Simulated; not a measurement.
C₂H₇AlClN, closed shell: a relaxation.

The input file, in.yaml:

```yaml
crystal:
  periodic: [false, false, false]
  atoms:
    - {symbol: Al, position_ang: [-1.271448, 0.308351, 0.710018]}
    - {symbol: N, position_ang: [-0.003670, -0.480031, -0.636931]}
    - {symbol: C, position_ang: [1.171992, -1.218901, -0.158000]}
    - {symbol: C, position_ang: [-0.712908, 1.969446, 0.190900]}
    - {symbol: H, position_ang: [0.206469, 0.472320, -0.675603]}
    - {symbol: Cl, position_ang: [-1.815198, -1.088988, 2.194363]}
    - {symbol: H, position_ang: [-0.326887, -0.838702, -1.531784]}
    - {symbol: H, position_ang: [0.902276, -2.224249, 0.166767]}
    - {symbol: H, position_ang: [1.945033, -1.282516, -0.926056]}
    - {symbol: H, position_ang: [1.580198, -0.682474, 0.699529]}
    - {symbol: H, position_ang: [-1.000517, 2.216947, -0.839789]}
    - {symbol: H, position_ang: [-0.675441, 2.848797, 0.806686]}
basis:
  gaussian: {orbitals: def2-TZVP}
hamiltonian: {xc: pbe0, dispersion: d4}
relax: {f_tol: 0.005, max_steps: 200}
```

Launched with

```bash
dft run in.yaml --threads 8 --pin off --events-out ev --progress --plain --max-ram 19148MiB
```

What the program printed:

```
Functional definition: PBE0
  name "PBE0"
  cite "Adamo & Barone, J. Chem. Phys. 110, 6158 (1999) doi:10.1063/1.478522"
  cite "Perdew, Burke & Ernzerhof, Phys. Rev. Lett. 77, 3865 (1996) doi:10.1103/PhysRevLett.77.3865"
  parent pbe
  parameter a = 0.25
  parameter kappa = 0.804
  parameter beta = 0.06672455060314922
  exchange = (1 - a)*pbe_x(kappa = kappa, mu = beta*pi^2/3) + a*exact_x
  correlation = pbe_c(beta = beta)
1370 factors; their error is unknown
mean field evaluation 1: about -22773.3481 eV, gradient 8.0e1 eV
mean field evaluation 2: about -22741.0984 eV, gradient 1.1e2 eV
mean field evaluation 4: about -22788.0704 eV, gradient 1.1e1 eV
mean field evaluation 8: about -22788.3279 eV, gradient 1.8e-1 eV
mean field evaluation 16: about -22788.3629 eV, gradient 5.3e-3 eV
mean field -22788.36288797 eV, -837.4568896256 hartree, gradient 4.1e-5 eV, S^2 0.000000; 0 other end points of the search recorded, 0 dependent functions left out
the calculation of the forces begins
reference -22788.36292250 eV, -837.4568908947 hartree; 28, 28 occupied and 181, 181 virtual orbitals, 1370 factors
relax step   1: F+E_penalty+E_count = -22788.58187349 eV  Δ(F+E_penalty+E_count) = +0.000e0 eV  max|allowed force component| = 3.446e0 eV/Å  Δτ_max = 0.0000 Å  (31 SCF iters, accepted)
relax step   2: F+E_penalty+E_count = -22788.83553164 eV  Δ(F+E_penalty+E_count) = -2.537e-1 eV  max|allowed force component| = 4.757e-1 eV/Å  Δτ_max = 0.1949 Å  (32 SCF iters, accepted)
relax step   3: F+E_penalty+E_count = -22788.93252702 eV  Δ(F+E_penalty+E_count) = -9.700e-2 eV  max|allowed force component| = 6.803e-1 eV/Å  Δτ_max = 0.1958 Å  (32 SCF iters, accepted)
relax step   4: F+E_penalty+E_count = -22789.01855035 eV  Δ(F+E_penalty+E_count) = -8.602e-2 eV  max|allowed force component| = 3.329e-1 eV/Å  Δτ_max = 0.2000 Å  (32 SCF iters, accepted)
relax step   5: F+E_penalty+E_count = -22789.07632614 eV  Δ(F+E_penalty+E_count) = -5.778e-2 eV  max|allowed force component| = 6.859e-1 eV/Å  Δτ_max = 0.1934 Å  (31 SCF iters, accepted)
relax step   6: F+E_penalty+E_count = -22789.10349899 eV  Δ(F+E_penalty+E_count) = -2.717e-2 eV  max|allowed force component| = 2.824e-1 eV/Å  Δτ_max = 0.1470 Å  (31 SCF iters, accepted)
relax step   7: F+E_penalty+E_count = -22789.11571579 eV  Δ(F+E_penalty+E_count) = -1.222e-2 eV  max|allowed force component| = 3.083e-1 eV/Å  Δτ_max = 0.0740 Å  (32 SCF iters, accepted)
relax step   8: F+E_penalty+E_count = -22789.12330101 eV  Δ(F+E_penalty+E_count) = -7.585e-3 eV  max|allowed force component| = 1.646e-1 eV/Å  Δτ_max = 0.0595 Å  (32 SCF iters, accepted)
relax step   9: F+E_penalty+E_count = -22789.12658002 eV  Δ(F+E_penalty+E_count) = -3.279e-3 eV  max|allowed force component| = 1.101e-1 eV/Å  Δτ_max = 0.0638 Å  (32 SCF iters, accepted)
relax step  10: F+E_penalty+E_count = -22789.12821321 eV  Δ(F+E_penalty+E_count) = -1.633e-3 eV  max|allowed force component| = 1.173e-1 eV/Å  Δτ_max = 0.0543 Å  (33 SCF iters, accepted)
relax step  11: F+E_penalty+E_count = -22789.12999926 eV  Δ(F+E_penalty+E_count) = -1.786e-3 eV  max|allowed force component| = 3.826e-2 eV/Å  Δτ_max = 0.0457 Å  (33 SCF iters, accepted)
relax step  12: F+E_penalty+E_count = -22789.13055260 eV  Δ(F+E_penalty+E_count) = -5.533e-4 eV  max|allowed force component| = 2.169e-2 eV/Å  Δτ_max = 0.0293 Å  (33 SCF iters, accepted)
relax step  13: F+E_penalty+E_count = -22789.13113359 eV  Δ(F+E_penalty+E_count) = -5.810e-4 eV  max|allowed force component| = 2.543e-2 eV/Å  Δτ_max = 0.0525 Å  (32 SCF iters, accepted)
relax step  14: F+E_penalty+E_count = -22789.13157737 eV  Δ(F+E_penalty+E_count) = -4.438e-4 eV  max|allowed force component| = 4.732e-2 eV/Å  Δτ_max = 0.0446 Å  (32 SCF iters, accepted)
relax step  15: F+E_penalty+E_count = -22789.13177117 eV  Δ(F+E_penalty+E_count) = -1.938e-4 eV  max|allowed force component| = 7.644e-2 eV/Å  Δτ_max = 0.0342 Å  (33 SCF iters, accepted)
relax step  16: F+E_penalty+E_count = -22789.13207521 eV  Δ(F+E_penalty+E_count) = -3.040e-4 eV  max|allowed force component| = 6.098e-2 eV/Å  Δτ_max = 0.0256 Å  (34 SCF iters, accepted)
relax step  17: F+E_penalty+E_count = -22789.13159468 eV  Δ(F+E_penalty+E_count) = +4.805e-4 eV  max|allowed force component| = 7.441e-2 eV/Å  Δτ_max = 0.0171 Å  (34 SCF iters, rejected (line search))
relax step  18: F+E_penalty+E_count = -22789.13230018 eV  Δ(F+E_penalty+E_count) = -2.250e-4 eV  max|allowed force component| = 1.544e-2 eV/Å  Δτ_max = 0.0068 Å  (35 SCF iters, accepted)
relax step  19: F+E_penalty+E_count = -22789.13230565 eV  Δ(F+E_penalty+E_count) = -5.476e-6 eV  max|allowed force component| = 9.173e-3 eV/Å  Δτ_max = 0.0093 Å  (34 SCF iters, accepted)
relax step  20: F+E_penalty+E_count = -22789.13234266 eV  Δ(F+E_penalty+E_count) = -3.700e-5 eV  max|allowed force component| = 6.051e-3 eV/Å  Δτ_max = 0.0051 Å  (34 SCF iters, accepted)
relax step  21: F+E_penalty+E_count = -22789.13235052 eV  Δ(F+E_penalty+E_count) = -7.857e-6 eV  max|allowed force component| = 3.039e-3 eV/Å  Δτ_max = 0.0029 Å  (35 SCF iters, accepted)
relax step  22: F+E_penalty+E_count = -22789.13235701 eV  Δ(F+E_penalty+E_count) = -6.497e-6 eV  max|allowed force component| = 2.360e-3 eV/Å  Δτ_max = 0.0052 Å  (34 SCF iters, accepted)
relax step  23: F+E_penalty+E_count = -22789.13236012 eV  Δ(F+E_penalty+E_count) = -3.111e-6 eV  max|allowed force component| = 3.562e-3 eV/Å  Δτ_max = 0.0056 Å  (34 SCF iters, accepted)
Total energy: -22789.13239425 eV, -837.4851684600 hartree
Atom 0 at    -1.083194     0.426210     0.635135 Å, force    -0.000295    -0.003458    -0.000002 eV/Å
Atom 1 at     0.039509    -0.552260    -0.702533 Å, force    -0.001397     0.003562    -0.001887 eV/Å
Atom 2 at     1.231030    -1.226233    -0.146254 Å, force     0.001332     0.000507     0.001221 eV/Å
Atom 3 at    -0.928591     2.194267     0.411618 Å, force     0.000621     0.001954    -0.000281 eV/Å
Atom 4 at     0.317864     0.169233    -1.364009 Å, force     0.000400    -0.001035     0.000723 eV/Å
Atom 5 at    -1.850616    -1.180206     1.784200 Å, force     0.000156    -0.000684     0.000503 eV/Å
Atom 6 at    -0.520965    -1.223168    -1.221012 Å, force    -0.000954    -0.000708     0.000675 eV/Å
Atom 7 at     0.904026    -1.969870     0.579227 Å, force     0.000001     0.000247    -0.000379 eV/Å
Atom 8 at     1.821357    -1.709730    -0.926427 Å, force    -0.000122    -0.000348    -0.000005 eV/Å
Atom 9 at     1.840758    -0.482472     0.365647 Å, force    -0.000302    -0.000442     0.000053 eV/Å
Atom 10 at    -0.350044     2.596261    -0.418716 Å, force     0.001093     0.000778    -0.000472 eV/Å
Atom 11 at    -1.421235     2.957968     1.003225 Å, force    -0.000534    -0.000372    -0.000150 eV/Å
Dipole moment:     0.751838    -0.897338    -0.824064 e Å

[the SCF lines of later steps are left out]
```

The lines “mean field evaluation” count trial sets of orbitals through the whole run, from several starts and some on an approximate energy, so they need not fall steadily or lie above the final value.

The run took 55 s on 8 CPU threads of an Arm Neoverse V1 (shared host), with 0.62 GiB of host memory at its peak.
